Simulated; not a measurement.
## Ligand exchange: BH2(CH3) + GeF4 → BH2F + Ge(CH3)F3

Species: BH2(CH3), singlet; GeF4 (tetrafluorogermane) `[F][Ge]([F])([F])[F]`, singlet; BH2F `BF`, singlet; Ge(CH3)F3, singlet. The partners trade CH3 for F: B–CH3 and Ge–F bonds give way to B–F and Ge–CH3.

Shapes, held fixed at every level: PBE0-D4/def2-TZVP. Programs: an electronic-structure code. The zero-point and thermal change to 298 K, harmonic and unscaled (PBE0-D4/def2-TZVP), is +3.5 kJ/mol.

Q: Estimate ΔH(298 K) of this reaction.

A: The highest level, CCSD(T)/def2-TZVPP, gives ΔH(298 K) = -102.8 kJ/mol; the levels span -108.7 to -101.9. The column of differences is taken from that level and isn't an error. No measured value is set beside it here. Relativity is left out for Ge. Outer-core shells of Ge are correlated in most correlated rows, in sets that cover them unevenly.

```json
{"level": "PBE-D4/def2-TZVPP", "kind": "GGA", "ΔH(298 K) (kJ/mol)": "-106.3", "less CCSD(T)/def2-TZVPP": "-3.5"}
{"level": "PBE0-D4/def2-TZVPP", "kind": "global hybrid", "ΔH(298 K) (kJ/mol)": "-105.1", "less CCSD(T)/def2-TZVPP": "-2.3"}
{"level": "r2SCAN0-D4/def2-TZVPP", "kind": "global hybrid", "ΔH(298 K) (kJ/mol)": "-101.9", "less CCSD(T)/def2-TZVPP": "+0.9"}
{"level": "wB97M-V/def2-TZVPP", "kind": "range-separated hybrid", "ΔH(298 K) (kJ/mol)": "-105.3", "less CCSD(T)/def2-TZVPP": "-2.5"}
{"level": "MP2/def2-TZVPP", "kind": "perturbation theory", "ΔH(298 K) (kJ/mol)": "-103.2", "less CCSD(T)/def2-TZVPP": "-0.4"}
{"level": "CCSD/def2-SVP", "kind": "coupled cluster or CI", "ΔH(298 K) (kJ/mol)": "-108.7", "less CCSD(T)/def2-TZVPP": "-5.9"}
{"level": "CCSD/def2-TZVPP", "kind": "coupled cluster or CI", "ΔH(298 K) (kJ/mol)": "-102.1", "less CCSD(T)/def2-TZVPP": "+0.7"}
{"level": "CCSD(T)/def2-TZVPP", "kind": "coupled cluster or CI", "ΔH(298 K) (kJ/mol)": "-102.8", "less CCSD(T)/def2-TZVPP": "0.0"}
```

Run times: 28 timed runs behind this (inputs of 4 to 8 atoms) took 0.2 to 47 s of wall time each (median 1.3 s), on 2 to 4 threads of AMD EPYC 9R45 or Intel Xeon 6975P-C (where recorded). For example: PBE-D4/def2-TZVPP single point (4 runs), 0.4 to 1.5 s each; CCSD(T)/def2-SVP single point (4 runs), 0.2 to 2.5 s each; wB97M-V/def2-TZVPP single point (4 runs), 1.1 to 3.8 s each; PBE0-D4/def2-TZVP vibrational analysis (4 runs), 2.1 to 41 s each. Each time covers all that its run computed. Some hosts were shared, so the times are rough. The program was a development build.
